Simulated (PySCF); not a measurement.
## Unknown: peak-picked proton spectrum

Formula C₆H₆N₂. The spectrum was simulated from the full spin Hamiltonian at 500 MHz with 0.8 Hz Lorentzian lines, from shifts rounded to 0.01 ppm and J to 0.1 Hz, couplings under 1 Hz left out.

```
region  integral (H)    ppm      Hz  height
     1             1  8.787  4393.6      50
     1                8.784  4392.1      51
     1                8.776  4388.0      51
     1                8.773  4386.4      51
     2             1  8.349  4174.3      91
     2                8.312  4156.1     100
     3             1  8.029  4014.6      24
     3                8.026  4013.0      24
     3                8.012  4006.2      32
     3                8.011  4005.6      36
     3                8.009  4004.7      35
     3                8.008  4004.1      33
     3                7.995  3997.2      27
     3                7.991  3995.7      27
     4             1  7.588  3793.9     100
     4                7.551  3775.7      91
     5             1  7.499  3749.4      99
     5                7.481  3740.4      92
     6             1  7.254  3626.9      50
     6                7.243  3621.3      50
     6                7.237  3618.6      49
     6                7.226  3613.0      47
```

Single conformer, relativity neglected, isolated molecule. PBE0/pcSseg-1 with gauge-including orbitals; GFN2-xTB geometry; J: B3LYP/pcJ-1 (spin–dipole term only in couplings to heteroatoms); PySCF 2.14.0 with density-fitted response routines.

Referencing at the same level of theory: TMS for ¹H (σ = 31.72 ppm).

(1) Analyse the multiplets.

(2) What is the compound?

## Answers

(1) ¹H NMR (500 MHz, computed): δ 8.78 (dd, J = 5.6, 1.6 Hz, 1H), 8.33 (d, J = 18.2 Hz, 1H), 8.01 (ddd, J = 9.0, 8.3, 1.6 Hz, 1H), 7.57 (d, J = 18.2 Hz, 1H), 7.49 (d, J = 9.0 Hz, 1H), 7.24 (dd, J = 8.3, 5.6 Hz, 1H). These are first-order names from the parameters used; overlap and second-order distortion can hide them in the list.

(2) SMILES c1(N=C)ccccn1.

Numbering as in the mapped SMILES `[CH2:1]=[N:2][c:3]1[cH:4][cH:5][cH:6][cH:7][n:8]1`. Hydrogens are named by the atom that carries them. Ha(C1) is cis to C3; Hb(C1) is trans to C3.

- δ 8.78: H(C7), hydrogen on an aromatic CH next to a ring nitrogen, coupled to H(C6) (5.6 Hz), H(C5) (1.6 Hz).
- δ 8.33: Ha(C1), hydrogen on a C=N carbon, coupled to Hb(C1) (18.2 Hz).
- δ 8.01: H(C5), hydrogen on an aromatic CH, coupled to H(C4) (9.0 Hz), H(C6) (8.3 Hz), H(C7) (1.6 Hz).
- δ 7.57: Hb(C1), hydrogen on a C=N carbon, coupled to Ha(C1) (18.2 Hz).
- δ 7.49: H(C4), hydrogen on an aromatic CH, coupled to H(C5) (9.0 Hz).
- δ 7.24: H(C6), hydrogen on an aromatic CH, coupled to H(C5) (8.3 Hz), H(C7) (5.6 Hz).

The data come from this structure; uniqueness wasn't tested.

Splittings below 1 Hz are ignored in the labels, and close J values are merged. Unscaled 3J(H,H) at this level run about 10 % above measured values.

Wall-clock times with 14 atoms in the input: PBE0/pcSseg-1 NMR shielding, 20 s; B3LYP/pcJ-1 indirect spin-spin coupling, 48 s. They ran on one thread (processor not recorded). The times give a sense of scale, and aren't a controlled comparison.
